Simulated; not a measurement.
Ideal-gas functions of CH2BClO, SMILES `O=CBCl` at 400 K and 1 bar, from a frequency run at PBE0-D4/def2-TZVP.

Molar mass 76.29 g/mol, point group C1 (symmetry number 1), electronic degeneracy 1, moments of inertia 17.939, 184.046, 188.05 u Å². Harmonic wavenumbers (cm⁻¹, unscaled): 55, 242, 272, 691, 840, 930, 992, 1127, 1406, 1776, 2685, 2867.

Use S(trans) = R[1.5 ln M + 2.5 ln T − 1.1517]; rotational temperatures θ = 24.2544 K / I; S(rot) = R[ln(√π/σ · √(T³/θAθBθC)) + 1.5]; for each mode x = 1.438777 ν̃/T, S = R[x/(eˣ − 1) − ln(1 − e⁻ˣ)] and H = RT x/(eˣ − 1); 1 cm⁻¹ = 0.0119627 kJ/mol; R = 8.31446 J/(mol·K).

Problem. By hand: the entropy, in J/(mol·K).

Solution. Translation 169.0. Rotation: θ = 1.352, 0.1318, 0.129 K, giving 107.6. Vibration, mode by mode: 21.80, 9.73, 8.82, 2.60, 1.70, 1.31, 1.10, 0.74, 0.32, 0.10, 0.01, 0.00, in all 48.2. Electronic 0.0. Sum 324.8 J/(mol·K).

Problem. By hand: H − E and G − E in kJ/mol, counted from the electronic energy.

Solution. Zero-point energy ½ × 13883 × 0.0119627 = 83.0; thermal vibration 9.5; translation, rotation and pV give 4 RT = 13.3. H − E = 105.8 kJ/mol, and G − E = 105.8 − 400 × 324.8/1000 = -24.1 kJ/mol.

Vibration gives 15 % of the entropy, 21.8 J/(mol·K) of it from the mode under 150 cm⁻¹: soft modes count most, and the harmonic formula is weakest for them. The sum counts one conformer and one mirror image; others add a mixing term.

Wall times of runs on this molecule (6 atoms): PBE0-D4/def2-TZVP relaxation, 24 s; PBE0-D4/def2-TZVP vibrational analysis, 43 s. They ran on 2 threads of Intel Xeon Platinum 8375C. The hosts were shared, and the program was a development build.
